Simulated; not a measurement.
Consider the isomerisation: `N=C1OC([SiH3])O1` → `O=CN1CO[SiH2]1`.

Computed with an electronic-structure code on PBE0-D4/def2-TZVP structures; ΔE is electronic, products minus reactants. CBS: MP2 limit from def2 TZ/QZ plus the TZ coupled-cluster correction, frozen cores. Functionals use def2-TZVPP. Each species was taken in one conformer, which may not be the lowest.

`N=C1OC([SiH3])O1`:

Z-matrix (Å, degrees):
```
C
Si 1 1.909
C 1 1.931 2 124.5
O 1 1.439 2 113.8 3 50.8
O 1 1.437 2 113.8 3 -50.3
H 1 1.096 2 115.2 3 -179.8
H 2 1.484 1 107.9 3 -120.8
H 2 1.483 1 108.0 3 120.1
H 2 1.481 1 107.9 3 -0.4
N 3 1.239 2 151.6 1 173.6
H 10 1.013 3 112.4 2 95.9
```

`O=CN1CO[SiH2]1`:

Cartesian coordinates in Å:
```
O -0.579 -2.273 -1.045
C 0.317 -1.522 -0.742
N 0.134 -0.317 -0.157
C -1.176 0.244 0.189
O -0.724 1.486 0.748
Si 0.876 1.125 0.480
H 1.382 -1.759 -0.920
H -1.709 -0.355 0.932
H -1.808 0.411 -0.688
H 1.577 1.998 -0.492
H 1.710 0.964 1.695
```

Problem. Is it downhill or uphill in electronic energy at CCSD(T)/CBS, and by how much? (Best estimate.)

Solution. The program gave: Downhill: ΔE = -234.1 kJ/mol.

Problem. What do these levels give: PBE, SCS-MP2/def2-TZVPP, CCSD/def2-TZVPP, CCSD(T)/def2-TZVPP, MP2/def2-QZVPP, HF/CBS(def2)? (Estimate.)

Solution. The program gave: PBE -207.3, SCS-MP2/def2-TZVPP -239.8, CCSD/def2-TZVPP -232.4, CCSD(T)/def2-TZVPP -227.8, MP2/def2-QZVPP -247.2, HF/CBS(def2) -250.8 kJ/mol.

Largest T1 diagnostic among the species: 0.015.

In def2-TZVPP, CCSD(T) changes the Hartree–Fock value by +20.0 kJ/mol (the triples alone add +4.6 kJ/mol) and MP2 changes it by +5.2 kJ/mol. From PBE to PBE0 (25 % exact exchange), in def2-TZVPP and without D4, ΔE moves by −12.6 kJ/mol.

Wall times of runs on species here (11 atoms): PBE0-D4/def2-TZVPP single point (2 runs), 2.7 to 3.4 s each; MP2/def2-QZVPP single point (2 runs), 20 to 28 s each; PBE0-D4/def2-TZVP relaxation (2 runs), 30 to 37 s each; CCSD(T)/def2-TZVPP single point (2 runs), 3.3 to 4.6 min each. They ran on 4 threads of Arm Neoverse V1 or Arm Neoverse V2. The hosts were shared with other jobs. The program was a development build.
